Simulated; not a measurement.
Reactions of `[CH3][AlH][CH2][GeH3]`.

Gas-phase electronic energies from the program, PBE0-D4/def2-TZVP geometries. CBS: MP2 limit from def2 TZ/QZ plus the TZ coupled-cluster correction, frozen cores. This one scheme is used for every species. DFT in def2-TZVPP. For Ge outer-core shells are correlated without core-valence functions, which leaves a few kJ/mol of doubt a bond. Scalar relativity is left out up to krypton. One conformer a species, not always the lowest.

```
                                                                                 reaction  B2PLYP (kJ/mol)  ωB97X-V (kJ/mol)  HF/CBS(def2) (kJ/mol)  CCSD/CBS(def2) (kJ/mol)  CCSD(T)/CBS(def2) (kJ/mol)
            `[CH3][AlH][CH2][GeH3]` + `CO[SiH2]F` → `CO[SiH2][AlH][CH3]` + `F[CH2][GeH3]`              289               276                    297                      295                         294
`[CH3][AlH][CH2][GeH3]` + `O[Si](F)(Cl)Cl` → `F[Si](Cl)(Cl)[O][GeH3]` + `[CH3][AlH][CH3]`              -53               -52                    -70                      -47                         -45
                             `[CH3][AlH][CH2][GeH3]` + CH₃OH → `CO[CH2][AlH][CH3]` + GeH₄               95                90                     95                      105                         105
                           `[CH3][AlH][CH2][GeH3]` + H₂O → `O[CH2][GeH3]` + `[CH3][AlH2]`              119               115                    104                      128                         131
        `[CH3][AlH][CH2][GeH3]` + `O[SiH](F)S` → `O[SiH](F)[S][GeH3]` + `[CH3][AlH][CH3]`              -54               -55                    -57                      -50                         -50
```

Largest T1 diagnostic: 0.012, for `O[SiH](F)[S][GeH3]`.

Wall times of runs on species here (3 to 14 atoms): PBE0-D4/def2-TZVPP single point (15 runs), 0.2 to 4.8 s each on 2 to 4 threads, plus one NVIDIA H100 GPU for one of the runs; PBE0-D4/def2-TZVP vibrational analysis (13 runs), 0.8 s to 3.9 min each on 2 to 4 threads, plus one NVIDIA H100 GPU for one of the runs. They ran on various AMD EPYC, Arm Neoverse and Intel Xeon processors (where recorded). Some hosts and some GPUs were shared with other jobs. The program was a development build.
